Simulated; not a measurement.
Species: the astatine ion At32+. Configuration: [Kr] 4d10 4f6 5s1 (not the ground configuration).

Method: scalar-relativistic Kohn-Sham, r2SCAN, spin-polarised, spherical densities, finite nucleus; open shells are filled with parallel spins first (spin-orbit coupling, left out, can overturn this in heavy ions); meta-GGA in the generalised Kohn-Sham scheme; Fermi nuclear charge, rms radius 5.5391 fm; computed with a radial shooting solver on a logarithmic mesh with Libxc functionals.

Energy parts (eV):
total: -607729.03
kinetic: 695885.42
electron-nucleus: -1461518.67
Hartree: 167871.11
exchange-correlation: -9966.89

Orbitals (lengths in bohr, moments of r in powers of bohr):
| orbital | occ. | eigenvalue (eV) | <r^2> |
|---|---|---|---|
| 1s up | 1 | -97112.72 | 0.0003253 |
| 1s down | 1 | -97112.32 | 0.0003253 |
| 2s up | 1 | -18571.88 | 0.004910 |
| 2s down | 1 | -18571.49 | 0.004909 |
| 2p up | 3 | -15967.50 | 0.004238 |
| 2p down | 3 | -15967.06 | 0.004237 |
| 3s up | 1 | -5401.172 | 0.03131 |
| 3s down | 1 | -5390.175 | 0.03123 |
| 3p up | 3 | -4658.275 | 0.03268 |
| 3p down | 3 | -4646.930 | 0.03258 |
| 3d up | 5 | -3935.492 | 0.02709 |
| 3d down | 5 | -3926.745 | 0.02698 |
| 4s up | 1 | -2067.376 | 0.1382 |
| 4s down | 1 | -2051.744 | 0.1387 |
| 4p up | 3 | -1810.685 | 0.1543 |
| 4p down | 3 | -1795.934 | 0.1549 |
| 4d up | 5 | -1530.252 | 0.1617 |
| 4d down | 5 | -1515.087 | 0.1625 |
| 4f up | 6 | -1238.521 | 0.1478 |
| 4f down | 0 | -1220.802 | 0.1489 |
| 5s up | 1 | -1042.657 | 0.4693 |
| 5s down | 0 | -1028.037 | 0.4722 |

The highest occupied level is 5s up at -1042.7 eV. The configuration is held as typed, so some empty levels lie below it. The density falls to 0.001 e/bohr^3 at r = 1.30 bohr. The spin density at the nucleus is 5310 e/bohr^3 (1s 24, 2s -2, 3s -179, 4s 147, 5s 5321). Summed over all electrons, <r^2> = 4.746 bohr^2, which gives a Langevin (diamagnetic) susceptibility term of -3.76 x 10^-6 cm^3/mol. Spin moment in Bohr magnetons: 7. The electron density at the nucleus is 3.807e+06 e/bohr^3 (large components only).

Timing: the calculation behind this took 0.18 s of wall time on one thread (processor not recorded).
